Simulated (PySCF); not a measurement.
Screening by computed properties: pick the candidate that meets the target.

Species are written as SMILES; each is one conformer at its optimised geometry, gas phase, non-relativistic unless stated. Electronic properties by PySCF.

The conformers computed, where there is a choice (atom-mapped SMILES and torsion angles):
- `[CH2:1]=[CH:2][C@@:3]1([Cl:4])[CH2:5][CH2:6][C@@H:7]1[CH2:8][O:9][CH3:10]`: C1–C2–C3–Cl4 101°, C6–C7–C8–O9 80°, C7–C8–O9–C10 -175°
- `[H]/[N:8]=[CH:7]/[C@@H:6]1[Si@H:2]([CH3:1])[CH:3]=[CH:4][O:5]1`: O5–C6–C7–N8 161°
- `[CH2:1]=[CH:2][C:3]1=[C:4]([CH3:5])[P:6]1[CH2:7][S:8][CH3:9]`: C1–C2–C3–C4 175°, C4–P6–C7–S8 39°, P6–C7–S8–C9 64°
- `[CH2:1]=[C:2]1[SiH2:3][C@@H:4]1[NH:5][C:6]([CH3:7])=[O:8]`: Si3–C4–N5–C6 128°, C4–N5–C6–C7 180°
- `[CH2:1]=[CH:2][CH2:3][C@@H:4]([CH3:5])[CH:6]([CH3:7])[CH3:8]`: C1–C2–C3–C4 -124°, C2–C3–C4–C5 68°, C3–C4–C6–C7 -51°

The conformers of `CC[C@@H]1CCC[C@@H]1C(=O)Cl` and `C[C@@H]1CCC[C@H](C)C1` aren't listed.

(1) Wanted: HOMO–LUMO gap between 6.7 eV and 9 eV (PBE0/pcSseg-1) and HOMO energy below -8 eV (PBE0/pcSseg-1), at GFN2-xTB geometries. Which candidate meets both?
A. `O=C([C@H]1CCC[C@H]1CC)Cl`
B. `C[C@@H]1CCC[C@H](C)C1`
C. `[H]/N=C/[C@H]1OC=C[Si@H]1C`
D. `C=C1[SiH2][C@@H]1NC(C)=O`
E. `[C@@H]1(CC[C@@]1(C=C)Cl)COC`
F. `C=CC1=C(C)P1CSC`

(2) Wanted: smallest rotational constant below 0.9 GHz (GFN2-xTB) and dipole moment below 1.3 D (PBE0/pcSseg-1), at GFN2-xTB geometries. Which candidate meets both?
A. `[H]/N=C/[C@H]1OC=C[Si@H]1C`
B. `C=C[C@@]1(Cl)CC[C@@H]1COC`
C. `C(C=C)[C@@H](C)C(C)C`
D. `C=C1[SiH2][C@@H]1NC(C)=O`

Answers

(1) A. Computed values:
```
                    species  HOMO–LUMO gap  HOMO energy
            C=CC1=C(C)P1CSC        4.79 eV     -5.91 eV
   C=C1[SiH2][C@@H]1NC(C)=O        5.64 eV     -6.48 eV
 [H]/N=C/[C@H]1OC=C[Si@H]1C        6.51 eV     -6.77 eV
[C@@H]1(CC[C@@]1(C=C)Cl)COC        6.96 eV     -7.35 eV
   O=C([C@H]1CCC[C@H]1CC)Cl        7.30 eV     -8.31 eV
      C[C@@H]1CCC[C@H](C)C1        9.72 eV     -8.18 eV
```

(2) B. Computed values:
```csv
species,smallest rotational constant,dipole moment
C=C[C@@]1(Cl)CC[C@@H]1COC,0.690 GHz,0.84 D
C=C1[SiH2][C@@H]1NC(C)=O,0.830 GHz,3.89 D
C(C=C)[C@@H](C)C(C)C,1.026 GHz,0.43 D
[H]/N=C/[C@H]1OC=C[Si@H]1C,1.104 GHz,1.82 D
```

Timing: 7 timed runs behind this (PBE0/pcSseg-1 NMR shielding; inputs of 17 to 24 atoms) took 31 s to 2.8 min of wall time each (median 57 s), on one thread of AMD EPYC or Arm Neoverse V2 (where recorded). Some hosts were shared with other jobs.
